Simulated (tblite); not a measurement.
Compound: C5H8N2Si2.
Atom-mapped SMILES: `[H]/[N:9]=[CH:8]\[C@H:6]([SiH2:5][C:4]#[C:3][C:2]#[N:1])[SiH3:7]` (hydrogens: H10, H11 on Si5; H12 on C6; H13, H14, H15 on Si7; H16 on C8; H17 on N9)

Geometry (GFN2-xTB, Å), atoms numbered from 1 in this order:
```xyz
17
C5H8N2Si2 angstrom
N      4.442    0.445    2.565
C      3.666    0.357    1.721
C      2.741    0.252    0.725
C      1.913    0.166   -0.157
Si     0.632    0.004   -1.487
C     -1.053   -0.172   -0.604
Si    -1.573    1.388    0.383
C     -1.024   -1.339    0.314
N     -1.740   -2.370    0.288
H      0.678    1.217   -2.307
H      0.949   -1.202   -2.258
H     -1.815   -0.350   -1.373
H     -1.697    2.492   -0.570
H     -0.550    1.682    1.384
H     -2.863    1.126    1.020
H     -0.291   -1.289    1.116
H     -2.422   -2.397   -0.471
```

Level: GFN2-xTB in tblite, geometry and Hessian alike; calculated harmonic values, unscaled, isolated species. Against measured fundamentals such values can be off by several per cent, at times by over 20. Modes of hydrogen on silicon can be 10 to 20 % off. One conformer, not necessarily the lowest.

Harmonic wavenumbers (cm⁻¹): 25.1, 40.4, 66.3, 105.6, 114.4, 132.1, 163.7, 228.2, 233.6, 245.0, 301.7, 411.3, 472.2, 494.7, 499.7, 500.9, 522.0, 533.5, 552.8, 659.0, 698.7, 742.9, 763.2, 772.0, 784.6, 794.2, 855.8, 1049.7, 1055.4, 1069.7, 1114.3, 1135.5, 1261.1, 1357.9, 1713.7, 2240.7, 2244.2, 2253.0, 2266.8, 2279.9, 2288.1, 2348.1, 2897.8, 2989.1, 3296.7.

A = 1560, B = 544.5, C = 532.2 MHz; mass 152.023 u (most abundant isotopes); point group C1, symmetry number 1.

Zero-point energy?

Half the sum of the wavenumbers: 23288 cm⁻¹ = 66.58 kcal/mol.

Entropy at 350 K, 1 bar (ideal gas, RRHO, classical rotation)?

Translation 41.79, rotation 31.42, vibration 48.83: S = 122.0 cal/(mol K).

And Cp and H(350 K) − H(0)?

Cp = 50.83 cal/(mol K), of which vibrations give 42.88 (their classical limit is 45 R = 89.4); H(350 K) − H(0) = 11.12 kcal/mol without the zero-point energy, 8.34 from vibrations.

What must be added to the electronic energy to get the Gibbs energy at 350 K and 1 bar?

ZPE + [H(350 K) − H(0)] − T·S = 66.58 + 11.12 − 42.71 = 34.99 kcal/mol.

Blend soft modes into free rotors: weight 1/[1 + (100 cm⁻¹/ν̃)⁴] for the oscillator and the rest for a rotor with moment μB/(μ + B), μ = h/(8π²ν), B = 10⁻⁴⁴ kg m². What vibrational entropy results?

43.47 cal/(mol K) in place of 48.83, which changes −T·S at 350 K by +1.88 kcal/mol.

How do the functions run with temperature in this model?

| T (K) | S (cal/(mol K)) | Cp (cal/(mol K)) | H − H(0) (kcal/mol) | G − H(0) (kcal/mol) | ln q(vib) |
| --- | --- | --- | --- | --- | --- |
| 50 | 64.3 | 16.4 | 0.59 | -2.62 | 1.32 |
| 100 | 77.9 | 23.4 | 1.60 | -6.20 | 3.35 |
| 298.15 | 114.3 | 46.3 | 8.60 | -25.46 | 10.78 |
| 373.15 | 125.3 | 52.7 | 12.32 | -34.46 | 13.37 |
| 500 | 142.0 | 61.0 | 19.55 | -51.44 | 17.50 |
| 750 | 169.0 | 72.0 | 36.28 | -90.44 | 24.79 |
| 1000 | 190.7 | 79.2 | 55.25 | -135.49 | 31.14 |

q(vib) and H(0) count from the zero-point level.

Which modes carry the vibrational entropy at 350 K?

25.1 cm⁻¹: 6.50; 40.4 cm⁻¹: 5.56; 66.3 cm⁻¹: 4.58; 105.6 cm⁻¹: 3.66; 114.4 cm⁻¹: 3.50; 132.1 cm⁻¹: 3.22 cal/(mol K); the other 39 give 21.80 together.

Hindered rotation and anharmonicity are outside this model. Other conformers, if any are populated, would add a mixing term that is left out. The structure is chiral; the term R ln 2 for an equal mix with its mirror image is left out.

Time and hardware: the GFN2-xTB harmonic vibrations run behind this (17 atoms in its input) took 0.63 s of wall time on one thread of Arm Neoverse V2. The host was shared, so the time is rough.
